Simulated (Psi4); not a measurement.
C$_{5}$H$_{13}$O$_{3}$Si, charge -1, singlet, at a GFN2-xTB geometry (a state made from the parent by changing its charge) (a gas-phase anion, which may not be bound at this level); B3LYP/STO-3G in Psi4.

Input for Psi4:
```
memory 2 GB

molecule mol {
-1 1
  C     2.922378    0.773990    1.615699
  C     1.750219    0.948380    0.650237
  O     1.037124   -0.225702    0.536988
  Si    0.107846   -0.478231   -0.865261
  C    -0.211749   -2.354034   -0.653818
  O     0.681879    0.054225   -2.185097
  O    -1.371818    0.264046   -0.504861
  C    -1.990808    0.140190    0.721992
  C    -2.954579    1.306137    0.948415
  H     3.481125    1.704382    1.709507
  H     2.556654    0.476496    2.597046
  H     3.583421   -0.005575    1.244813
  H     2.122426    1.258243   -0.335766
  H     1.093642    1.759286    1.017327
  H     0.611686   -2.936355   -1.056320
  H    -0.357977   -2.654681    0.380667
  H    -1.104481   -2.626799   -1.212176
  H    -2.557522   -0.808279    0.771435
  H    -1.248774    0.120615    1.535587
  H    -3.699397    1.326408    0.155778
  H    -3.455962    1.208668    1.911470
  H    -2.404923    2.244298    0.922895
}

set basis sto-3g
set reference rks
set scf_type pk

energy('b3lyp')
print_variables()
```

Question: Predict the main parts of the log of this Psi4 run.

Answer: 
```
   => Loading Basis Set <=

    Name: STO-3G
    Role: ORBITAL
    Keyword: BASIS

         ---------------------------------------------------------
                                   SCF
               by Justin Turney, Rob Parrish, Andy Simmonett
                          and Daniel G. A. Smith
                              RKS Reference
         ---------------------------------------------------------

  ==> Geometry <==

    Molecular point group: c1
    Full point group: C1

    Geometry (in Angstrom), charge = -1, multiplicity = 1:

       Center              X                  Y                   Z               Mass
    ------------   -----------------  -----------------  -----------------  -----------------
         C            2.913220521347     0.781019158834     1.679671115274    12.000000000000
         C            1.741061521347     0.955409158834     0.714209115274    12.000000000000
         O            1.027966521347    -0.218672841166     0.600960115274    15.994914619570
         SI           0.098688521347    -0.471201841166    -0.801288884726    27.976926534650
         C           -0.220906478653    -2.347004841166    -0.589845884726    12.000000000000
         O            0.672721521347     0.061254158834    -2.121124884726    15.994914619570
         O           -1.380975478653     0.271075158834    -0.440888884726    15.994914619570
         C           -1.999965478653     0.147219158834     0.785964115274    12.000000000000
         C           -2.963736478653     1.313166158834     1.012387115274    12.000000000000
         H            3.471967521347     1.711411158834     1.773479115274     1.007825032230
         H            2.547496521347     0.483525158834     2.661018115274     1.007825032230
         H            3.574263521347     0.001454158834     1.308785115274     1.007825032230
         H            2.113268521347     1.265272158834    -0.271793884726     1.007825032230
         H            1.084484521347     1.766315158834     1.081299115274     1.007825032230
         H            0.602528521347    -2.929325841166    -0.992347884726     1.007825032230
         H           -0.367134478653    -2.647651841166     0.444639115274     1.007825032230
         H           -1.113638478653    -2.619769841166    -1.148203884726     1.007825032230
         H           -2.566679478653    -0.801249841166     0.835407115274     1.007825032230
         H           -1.257931478653     0.127644158834     1.599559115274     1.007825032230
         H           -3.708554478653     1.333437158834     0.219750115274     1.007825032230
         H           -3.465119478653     1.215697158834     1.975442115274     1.007825032230
         H           -2.414080478653     2.251327158834     0.986867115274     1.007825032230

  Running in c1 symmetry.

  Rotational constants: A =      0.04983  B =      0.03257  C =      0.02493 [cm^-1]
  Rotational constants: A =   1493.79631  B =    976.50520  C =    747.24408 [MHz]
  Nuclear repulsion =  590.883635071194135

  Charge       = -1
  Multiplicity = 1
  Electrons    = 82
  Nalpha       = 41
  Nbeta        = 41

  ==> Algorithm <==

  SCF Algorithm Type is PK.
  DIIS enabled.
  MOM disabled.
  Fractional occupation disabled.
  Guess Type is SAD.
  Energy threshold   = 1.00e-06
  Density threshold  = 1.00e-06
  Integral threshold = 1.00e-12

  ==> Primary Basis <==

  Basis Set: STO-3G
    Blend: STO-3G
    Number of shells: 42
    Number of basis functions: 62
    Number of Cartesian functions: 62
    Spherical Harmonics?: true
    Max angular momentum: 1

  ==> DFT Potential <==

   => LibXC <=

    Version 7.1.2
    S. Lehtola, C. Steigemann, M. J. T. Oliveira, and M. A. L. Marques,  SoftwareX 7, 1–5 (2018) (10.1016/j.softx.2017.11.002)

   => Composite Functional: B3LYP <=

    B3LYP Hyb-GGA Exchange-Correlation Functional

    P. J. Stephens, F. J. Devlin, C. F. Chabalowski, and M. J. Frisch,  J. Phys. Chem. 98, 11623 (1994) (10.1021/j100096a001)

[...]
      Number of atoms:                  22
      Number of AO shells:              42
      Number of primitives:            126
      Number of atomic orbitals:        62
      Number of basis functions:        62

      Integral cutoff                 1.00e-12
      Number of threads:                 1

  Performing in-core PK
  Using 3816162 doubles for integral storage.
  We computed 328711 shell quartets total.
  Whereas there are 408156 unique shell quartets.

  ==> DiskJK: Disk-Based J/K Matrices <==

    J tasked:                  Yes
    K tasked:                  Yes
    wK tasked:                  No
    Schwarz Cutoff:          1E-12

  Minimum eigenvalue in the overlap matrix is 2.0959333491E-01.
  Reciprocal condition number of the overlap matrix is 8.5850804742E-02.
    Using symmetric orthogonalization.

  ==> Pre-Iterations <==

  SCF Guess: Superposition of Atomic Densities via on-the-fly atomic UHF (no occupation information).

   -------------------------
    Irrep   Nso     Nmo
   -------------------------
     A         62      62
   -------------------------
    Total      62      62
   -------------------------

  ==> Iterations <==

                        Total Energy        Delta E     RMS |[F,P]|

   @RKS iter SAD:  -700.11843820397144   -7.00118e+02   0.00000e+00
   @RKS iter   1:  -704.31382481372589   -4.19539e+00   8.91992e-03 ADIIS/DIIS
   @RKS iter   2:  -702.76281359614541    1.55101e+00   2.95346e-02 ADIIS/DIIS
   @RKS iter   3:  -704.53466167255181   -1.77185e+00   3.99842e-03 ADIIS/DIIS
   @RKS iter   4:  -704.56752659756546   -3.28649e-02   1.45284e-03 ADIIS/DIIS
   @RKS iter   5:  -704.57254559849150   -5.01900e-03   1.65597e-04 ADIIS/DIIS
   @RKS iter   6:  -704.57261571944605   -7.01210e-05   4.26794e-05 DIIS
   @RKS iter   7:  -704.57262024175020   -4.52230e-06   8.49566e-06 DIIS
   @RKS iter   8:  -704.57262042611183   -1.84362e-07   2.19338e-06 DIIS
   @RKS iter   9:  -704.57262043856099   -1.24492e-08   5.61796e-07 DIIS
  Energy and wave function converged.

  ==> Post-Iterations <==

   Electrons on quadrature grid:
      Ntotal   =   81.9999853356 ; deviation = -1.466e-05

    Orbital Energies [Eh]
    ---------------------

    Doubly Occupied:

[...]
    Virtual:

[...]
    Final Occupation by Irrep:
              A
    DOCC [    41 ]
    NA   [    41 ]
    NB   [    41 ]

  @RKS Final Energy:  -704.57262043856099

   => Energetics <=

    Nuclear Repulsion Energy =            590.8836350711941350
    One-Electron Energy =               -2164.4011435247330155
    Two-Electron Energy =                 933.3180985994725916
    DFT Exchange-Correlation Energy =     -64.3732105844946290
    Empirical Dispersion Energy =           0.0000000000000000
    VV10 Nonlocal Energy =                  0.0000000000000000
    Total Energy =                       -704.5726204385609890

Computation Completed

Properties will be evaluated at   0.000000,   0.000000,   0.000000 [a0]

Properties computed using the SCF density matrix

 Multipole Moments:

 ------------------------------------------------------------------------------------
     Multipole            Electronic (a.u.)      Nuclear  (a.u.)        Total (a.u.)
 ------------------------------------------------------------------------------------

 L = 1.  Multiply by 2.5417464519 to convert [e a0] to [Debye]
 Dipole X            :          1.1380831           -1.4017001           -0.2636170
 Dipole Y            :         -0.7282919            1.0759437            0.3476518
 Dipole Z            :         -8.1988907            9.7920701            1.5931794
 Magnitude           :                                                    1.6518403

 ------------------------------------------------------------------------------------

  Variable Map:
  ----------------------------------------------------------------------------
[...]
  Array Variable Map:
  ----------------------------------------------------------------------------
[...]
[...]
```
